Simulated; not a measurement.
Reactions of `CO[SiH](C)[GeH3]`.

Program: an electronic-structure code. Geometries: PBE0-D4/def2-TZVP. ΔE: electronic, gas phase. CCSD(T)/CBS adds triple-zeta CCSD(T) − MP2 to the extrapolated MP2 energy (def2 sets, frozen cores). This one scheme is used for every species. Triplets are unrestricted, without spin–orbit coupling. For Ge outer-core shells are correlated without core-valence functions, which leaves a few kJ/mol of doubt a bond. Scalar relativity is left out up to krypton. Each species was taken in one conformer, which may not be the lowest.

(1) Order these by ΔE at CCSD(T)/CBS, lowest first. (Best estimate.)
A. `CO[SiH](C)[GeH3]` → `[CH3][GeH3]` + `CO[SiH]`
B. `CO[SiH](C)[GeH3]` → `CO[SiH2][GeH3]` + `[CH2]` (triplet)
C. `CO[SiH](C)[GeH3]` + orthosilicic acid → `CO[SiH](C)O[Si](O)(O)O` + GeH₄
D. `CO[SiH](C)[GeH3]` → `CO[SiH2]C` + `[GeH2]`
E. `CO[SiH](C)[GeH3]` + H₂O → `CO[SiH](C)O` + GeH₄
F. `CO[SiH](C)[GeH3]` + `C=C=CC` → `C=C=C[CH2][GeH3]` + `CO[SiH2]C`
G. `CO[SiH](C)[GeH3]` + `NC(=O)S` → `O=C(S)[NH][GeH3]` + `CO[SiH2]C`
H. `CO[SiH](C)[GeH3]` + `N=CS` → `CSC=N` + `CO[SiH2][GeH3]`

Largest T1 diagnostic: 0.015, for `CO[SiH]`.

## Answers

(1) C (-121.7 kJ/mol), E (-98.1 kJ/mol), G (-11.4 kJ/mol), F (+28.9 kJ/mol), H (+43.4 kJ/mol), D (+185.2 kJ/mol), A (+209.6 kJ/mol), B (+486.0 kJ/mol).

Wall-clock times of runs on species here (3 to 19 atoms): PBE0-D4/def2-TZVP relaxation (18 runs), 0.8 to 61 s each on 2 to 8 threads, plus one NVIDIA H100 GPU for 3 of the runs; PBE0-D4/def2-TZVP vibrational analysis (14 runs), 0.8 s to 4.1 min each on 2 to 8 threads. They ran on various AMD EPYC, Arm Neoverse and Intel Xeon processors (where recorded). Some hosts and some GPUs were shared, and the program was a development build.
